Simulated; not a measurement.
Reaction (silylene formation by 1,1-elimination): `C[SiH2][SiH](O)O` → `C[SiH2]O` + `O[SiH]`

Program: an electronic-structure code. Geometries: PBE0-D4/def2-TZVP. ΔE: electronic, gas phase. CBS: MP2 limit from def2 TZ/QZ plus the TZ coupled-cluster correction, frozen cores. This one scheme is used for every species. Each species was taken in one conformer, which may not be the lowest.

```csv
species,HF/CBS(def2) energy (Eh)
`C[SiH2][SiH](O)O`,-770.36674
`C[SiH2]O`,-405.29306
`O[SiH]`,-365.00887
```

(1) Work out ΔE.

Largest T1 diagnostic among the species: 0.016.

Results:

(1) ΔE = (-405.29306) + (-365.00887) − (-770.36674) = 0.06481 Eh = +170.2 kJ/mol. CCSD(T)/CBS gives +189.1 kJ/mol.

From PBE to PBE0 (25 % exact exchange), in def2-TZVPP and without D4, ΔE moves by +11.1 kJ/mol. The D4 term adds +15.8 kJ/mol with B3LYP and +8.9 kJ/mol with PBE0; it sums over pairs of atoms, weighted by their polarisabilities, and B3LYP, whose exchange is more repulsive, gets the larger term.

B3LYP here is the variant with VWN-RPA as its local correlation; programs differ in this.

Wall-clock times of runs on species here: PBE0-D4/def2-TZVP vibrational analysis (2 runs), 6 s to 2.1 min each. They ran on 2 to 4 threads of Arm Neoverse V2 (where recorded). Some shared hosts; development build.
